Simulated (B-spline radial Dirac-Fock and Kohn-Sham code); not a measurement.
# The M5-N67N67 Auger spectrum of Th³⁺

System: the Th³⁺ ion, [Rn] 5f1, inside a Watson sphere of charge -3 and radius 1.6 Å (a model of the Madelung potential; inside it an electron's potential energy is raised by 27.0 eV).

Method: ΔSCF Dirac-Fock with Breit, self-energy and vacuum polarisation, finite nucleus, configuration average. Computed with an atomic code on a B-spline grid. The two-hole levels come from diagonalising the Coulomb interaction among the jj configurations; intensities are independent-particle Coulomb rates. Kinetic energies are from the vacuum level. Electron correlation is not included. Open outer shells are spectators and are not coupled to the holes.

```tsv
kinetic energy (eV)	J	leading jj holes (weight)	leading LS term (weight)	intensity (%)
2590.8	0	N6N6 (0.91)	¹S0 (0.73)	0.3
2602.5	2	N6N6 (0.90)	¹D2 (0.49)	1.0
2607.5	4	N6N6 (0.99)	³H4 (0.64)	0.6
2607.8	1	N6N7 (1.00)	³P1 (1.00)	0.3
2609.2	6	N6N7 (0.96)	¹I6 (0.96)	43.6
2610.9	2	N6N7 (0.84)	³P2 (0.57)	1.2
2612.1	0	N7N7 (0.91)	³P0 (0.73)	0.4
2615.6	3	N6N7 (1.00)	³F3 (1.00)	2.7
2616.0	4	N6N7 (0.99)	³F4 (0.35)	6.6
2617.7	5	N6N7 (1.00)	³H5 (1.00)	9.2
2620.0	2	N7N7 (0.93)	¹D2 (0.51)	3.7
2624.9	4	N7N7 (1.00)	³F4 (0.60)	9.2
2626.4	6	N7N7 (0.96)	³H6 (0.96)	21.0
```

The strongest line, by its leading LS label ¹I6, lies at 2609.2 eV. The mean weight of the leading component is 0.95 in jj and 0.73 in LS coupling, so jj labels describe these levels better.
